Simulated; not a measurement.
`C[SiH2][SiH](N)O` + H–F → `C[SiH2][SiH](O)F` + NH₃  (ligand exchange at the Si–N bond)

Program: an electronic-structure code. Geometries: PBE0-D4/def2-TZVP. ΔE: electronic, gas phase. CCSD(T)/CBS is the MP2 limit (def2-TZVPP, def2-QZVPP) plus CCSD(T) − MP2 in def2-TZVPP, frozen cores. This one scheme is used for every species. Functionals use def2-TZVPP. Each species was taken in one conformer, which may not be the lowest.

`C[SiH2][SiH](N)O`:

```xyz
14

C     1.701    0.804   -1.506
Si   -0.064    0.236   -1.217
Si   -0.378   -0.655    0.922
N    -2.046   -0.733    1.295
O     0.538    0.339    1.883
H     1.989    1.530   -0.744
H     1.812    1.266   -2.489
H     2.392   -0.040   -1.445
H    -0.458   -0.785   -2.232
H    -1.004    1.387   -1.378
H     0.087   -2.064    1.089
H    -2.445   -1.460    1.863
H    -2.683    0.029    1.139
H     0.560    0.147    2.822
```

H–F:

Cartesian coordinates in Å:
```
F -0.350 0.281 0.102
H 0.350 -0.281 -0.102
```

`C[SiH2][SiH](O)F`:

Z-matrix (Å, degrees):
```
C
Si 1 1.875
H 1 1.092 2 110.3
H 1 1.092 2 110.6 3 -119.7
H 1 1.092 2 110.8 3 120.2
Si 2 2.340 1 110.8 3 58.4
H 2 1.490 1 111.0 3 -61.5
H 2 1.490 1 111.0 3 179.0
F 6 1.607 2 109.5 1 65.6
O 6 1.640 2 106.5 1 -52.7
H 6 1.489 2 116.2 1 -176.0
H 10 0.959 6 118.8 2 -171.1
```

NH₃:

Z-matrix (Å, degrees):
```
N
H 1 1.013
H 1 1.013 2 107.1
H 1 1.013 2 107.1 3 -114.5
```

(1) Is it downhill or uphill in electronic energy at CCSD(T)/CBS, and by how much? (Best estimate.)

(2) What do these levels give: PBE0-D4, ωB97X-V, ωB97M-V, PBE0, CCSD/def2-TZVPP, CCSD/CBS(def2)? (An estimate is asked.)

Largest T1 diagnostic among the species: 0.012.

## Answers

(1) The program gave: Downhill: ΔE = -0.89 eV.

(2) The calculation gave: PBE0-D4 -0.86, ωB97X-V -0.94, ωB97M-V -0.92, PBE0 -0.90, CCSD/def2-TZVPP -0.92, CCSD/CBS(def2) -0.91 eV.

The D4 term adds +0.07 eV with B3LYP and +0.04 eV with PBE0; it sums over pairs of atoms, weighted by their polarisabilities, and B3LYP, whose exchange is more repulsive, gets the larger term. In def2-TZVPP, CCSD(T) changes the Hartree–Fock value by +0.17 eV (the triples alone add +0.02 eV) and MP2 changes it by +0.20 eV.

B3LYP here is the variant with VWN-RPA as its local correlation; programs differ in this.

Wall times of runs on species here (2 to 14 atoms): B97M-V/def2-TZVPP single point (3 runs), 0.45 to 17 s each on 2 to 4 threads; CCSD(T)/def2-QZVPP single point (2 runs), 0.75 to 10 s each on 2 threads; wB97X-V/def2-TZVPP single point (4 runs), 0.4 to 15 s each on 2 to 4 threads; PBE0-D4/def2-TZVP vibrational analysis (3 runs), 1.2 s to 4.6 min each on 2 to 4 threads; PBE0-D4/def2-TZVP relaxation (4 runs), 0.76 to 51 s each on 2 to 4 threads; CCSD(T)/def2-TZVPP single point (4 runs), 0.25 s to 9.9 min each on 2 to 4 threads. They ran on various AMD EPYC and Arm Neoverse processors (where recorded). Some hosts were shared, and the program was a development build.
